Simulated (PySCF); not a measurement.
Precursor series Zn CH3-N(CH3)2. All species are isolated molecules in the gas phase. One relaxed conformer stands for each flexible species; it need not be the lowest.

The HOMO–LUMO gap from two functionals at the same geometries (BP86-D3(BJ)/def2-SVP), both in PySCF: PBE-D3(BJ)/def2-TZVP and B3LYP-D3(BJ)/def2-TZVP. B3LYP has the VWN-RPA correlation part, as in Gaussian. 

| species | B3LYP-D3(BJ)/def2-TZVP (eV) |
|---|---|
| 0 of 2 CH3 replaced by N(CH3)2 ([Zn(CH3)2]) | 6.84 |
| 1 of 2 CH3 replaced by N(CH3)2 ([Zn(CH3)(N(CH3)2)]) | 5.08 |
| 2 of 2 CH3 replaced by N(CH3)2 | 5.00 |

### Question
What does PBE-D3(BJ)/def2-TZVP give for each?

### Answer

- 0 of 2 CH3 replaced by N(CH3)2 ([Zn(CH3)2]): 5.49
- 1 of 2 CH3 replaced by N(CH3)2 ([Zn(CH3)(N(CH3)2)]): 3.59
- 2 of 2 CH3 replaced by N(CH3)2: 3.40
Over these rows, drawn at random from the members with no instability flagged (it was tested for open shells, ions and some series alone), PBE minus B3LYP-D3(BJ): mean -1.48 eV, from -1.59 eV to -1.35 eV.
